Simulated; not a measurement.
Q: Spin polarisation of the 6d9 shell in neutral darmstadtium. Start: [Rn] 5f14 6d(up 4.5, down 4.5) 7s(up 0.5, down 0.5); electrons of 6d are moved from spin down to spin up, other shells keep equal spins. Calculated with a radial shooting solver on a logarithmic mesh with Libxc functionals: scalar-relativistic Kohn-Sham, PBE, spin-polarised, spherical densities, point nucleus. Estimate the energy gained and the exchange splitting at a moment of 1 Bohr magnetons.

A: At moment 1 the spin-polarisation energy is -0.130 eV and the 6d exchange splitting 0.519 eV, that is 0.519 eV per Bohr magneton; E = -I m^2/4 would give I = 0.518 eV.

Time and hardware: two timed runs behind this took 0.4 s of wall time each, on one thread (processor not recorded).
